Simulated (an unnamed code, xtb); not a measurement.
# ClInO2Si: which of two structures lies lower

Structure I is a singlet given by its coordinates and structure II is `O=[Si](Cl)[O][In]`, a singlet. Both are isolated molecules in the gas phase, relaxed with PBE-D3(BJ)/def2-SVP; the shapes shown needn't be the lowest conformers.

I (Å):

```xyz
5

Cl   -0.1969    0.0016   -0.8535
In    3.1291   -2.6564    1.5309
O     1.9853   -0.5220    1.3943
O     1.5341   -2.6025   -0.2956
Si    1.1963   -1.1120    0.1454
```

Close contacts (Å): Cl1–Si5 2.04, In2–O3 2.43, In2–O4 2.43, In2–Si5 2.84, O3–Si5 1.59, O4–Si5 1.59.

II (Å):

```xyz
5

Cl    1.5782   -0.8756    0.6093
In   -0.6847    0.4418    2.4778
O    -1.1156    0.3474    0.3395
O     0.0803   -0.5608   -2.1795
Si   -0.0327   -0.2980   -0.6630
```

Energies in hartree; the thermal terms are from PBE-D3(BJ)/def2-SVP harmonic frequencies (ideal gas, rigid rotor, one conformer each, 298.15 K, 1 atm) and include the zero-point energy:

|  | I | II |
| --- | --- | --- |
| E, CCSD(T)/def2-SVP | −1087.857693 | −1087.849032 |
| E, MP2/def2-SVP | −1087.817066 | −1087.808080 |
| E, MP2/def2-TZVPP | −1088.674564 | −1088.663973 |
| zero-point energy | 0.009129 | 0.009022 |
| H(298 K) − E | 0.016418 | 0.016444 |
| G(298 K) − E | −0.023405 | −0.024823 |

Q: Correct the CCSD(T) difference for the basis set by the MP2 change, then work out ΔE, ΔE₀, ΔH and ΔG for I → II in kJ/mol (1 Eh = 2625.50 kJ/mol) and the equilibrium ratio [II]/[I].

A: 1. Differences II − I: CCSD(T) +0.008661, MP2 in the small set +0.008986, MP2 in the large set +0.010591 Eh.
2. ΔE = +0.008661 + (+0.010591 − (+0.008986)) = +0.010266 Eh = +26.95 kJ/mol.
3. ΔE₀ = ΔE + ΔZPE = +0.010266 + (−0.000107) Eh = +26.67 kJ/mol.
4. ΔH = ΔE + (+0.000026) Eh = +27.02 kJ/mol.
5. ΔG = ΔE + (−0.001418) Eh = +23.23 kJ/mol, so ΔS = (ΔH − ΔG)/T = +12.7 J/(mol K).
6. kT = 0.9442 mEh, so K = [II]/[I] = exp(−ΔG/kT) = exp(−9.37) ≈ 8.5 × 10^−5.

Structure I is favoured at this temperature. An error of 4 kJ/mol in ΔG would change K by a factor of 5. Mirror images and further conformers aren't counted.

Other levels gave ΔE = +22.2 (PBE-D3(BJ)/def2-SVP); +13.0 (HF/def2-SVP); +23.6 (MP2/def2-SVP); +22.7 (CCSD(T)/def2-SVP) kJ/mol. The correlated steps freeze 16 core orbitals; the filled d shell of In is correlated, in a basis made for valence electrons. Atoms past krypton carry core potentials in the def2 sets, without spin–orbit terms. Programs: unnamed code.

Hardware: 14 runs behind this (inputs of 5 atoms), on one thread of AMD EPYC (Zen 3). The hosts were shared. The unnamed code was a development build.
